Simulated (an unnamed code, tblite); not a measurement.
Species of one formula, C10H15ClO4PTc (singlet), each relaxed with r2SCAN-D4/def2-SVP in the unnamed code.

In the def2 sets Tc takes a core potential; there is no spin–orbit coupling. The xTB rows come from tblite. HSE06 is defined as in plane-wave codes, on full-range PBE exchange. Correlated methods freeze 24 core orbitals; core or outer-core shells of Tc are correlated, in sets that lack core-valence functions. Single mean-field runs in def2-TZVP are fitted with def2-universal-jkfit.

A: At MP2/def2-SVP, RPA@PBE/def2-SVP the test of the restricted singlet for broken spin symmetry was undecided. B: At MP2/def2-SVP, RPA@PBE/def2-SVP the test of the restricted singlet for broken spin symmetry was undecided.

Other spin states weren't relaxed.

A:

```xyz
32

C    -0.461   -1.507    0.801
C    -1.186   -1.201    2.107
C    -1.770    0.585   -0.754
C    -2.793   -0.453   -1.201
C     0.564   -0.787   -1.793
C     1.802   -1.657   -1.588
C    -0.060    2.051    2.167
C     2.740    1.533   -0.560
C     2.150    0.317    1.893
C     0.431    3.052   -0.388
Cl    2.647    3.427    1.830
O    -0.795    2.333    3.003
O     3.623    1.518   -1.293
O     2.662   -0.476    2.548
O    -0.044    3.858   -1.055
P    -0.095   -0.023   -0.241
Tc    1.259    1.660    0.747
H    -1.037   -2.218    0.182
H     0.509   -1.989    1.009
H    -2.130   -0.658    1.943
H    -1.429   -2.133    2.640
H    -0.565   -0.591    2.780
H    -1.577    1.322   -1.554
H    -2.154    1.173    0.098
H    -2.434   -1.061   -2.046
H    -3.066   -1.139   -0.384
H    -3.719    0.045   -1.531
H    -0.242   -1.374   -2.267
H     0.786    0.057   -2.469
H     1.563   -2.579   -1.036
H     2.227   -1.956   -2.558
H     2.591   -1.128   -1.031
```

B:

Cartesian coordinates in Å:
```
C -1.141 2.258 -1.736
C -0.153 -0.429 1.763
C -0.948 -1.715 1.973
C 1.327 -1.451 -0.554
C 2.393 -1.954 0.412
C 1.489 1.360 0.204
C 0.963 2.538 1.020
C -3.122 0.575 -2.745
C -2.740 0.745 0.039
C -0.411 -0.126 -3.041
Cl -2.055 -2.021 -1.310
O -0.853 3.373 -1.871
O -4.026 0.661 -3.448
O -3.391 0.904 0.971
O 0.269 -0.475 -3.896
P 0.291 -0.036 0.013
Tc -1.590 0.421 -1.541
H 0.793 -0.446 2.334
H -0.723 0.439 2.136
H -0.388 -2.601 1.638
H -1.175 -1.842 3.043
H -1.890 -1.710 1.409
H 1.779 -1.124 -1.507
H 0.601 -2.241 -0.817
H 3.121 -1.173 0.683
H 1.954 -2.345 1.342
H 2.959 -2.778 -0.051
H 2.413 0.960 0.658
H 1.748 1.680 -0.820
H 0.822 2.268 2.078
H 1.678 3.374 0.987
H 0.004 2.913 0.634
```

Problem. Estimate their order by electronic energy at PBE0-D4/def2-TZVP, counted from the lowest.

Solution. B (0.0) < A (10.6), in kcal/mol.

Problem. Do the other levels pick the same lowest one?

Solution. All that were run do. Energies above each level's lowest (kcal/mol):

```tsv
level	A	B
GFN1-xTB	9.1	0.0
GFN2-xTB	8.1	0.0
HF/def2-SVP	9.2	0.0
PBE-D4/def2-SVP	12.5	0.0
PBE-D4/def2-TZVP	10.7	0.0
r2SCAN-D4/def2-TZVP	10.8	0.0
PBE0-D4/def2-SVP	12.4	0.0
PBE0-D4/def2-TZVP	10.6	0.0
HSE06-D4/def2-TZVP	10.6	0.0
RPA@PBE/def2-SVP	11.0	0.0
MP2/def2-SVP	15.0	0.0
```
Point groups (tolerance 0.1 Å): A not assigned, B not assigned. A and B have the same bonds, so they are conformers or stereoisomers.

Cost: timed runs behind this (inputs of 32 atoms), wall time on AMD EPYC 7R13, plus one NVIDIA H100 GPU for 16 of the runs. Among them: PBE-D4/def2-SVP single point in the unnamed code (2 runs), 2.8 to 2.9 s each on one NVIDIA H100 GPU, with 2 threads; PBE0-D4/def2-SVP single point in the unnamed code (2 runs), 2.9 to 3.7 s each on one NVIDIA H100 GPU, with 2 threads; r2SCAN-D4/def2-TZVP single point in the unnamed code (2 runs), 3.8 to 4.2 s each on one NVIDIA H100 GPU, with 2 threads; PBE0-D4/def2-TZVP single point in the unnamed code (2 runs), 3.2 to 5.5 s each on one NVIDIA H100 GPU, with 2 threads; PBE-D4/def2-TZVP single point in the unnamed code (2 runs), 4.7 to 6.5 s each on one NVIDIA H100 GPU, with 2 threads. Each time covers all that its run computed. The hosts and some GPUs were shared, and the unnamed code was a development build.
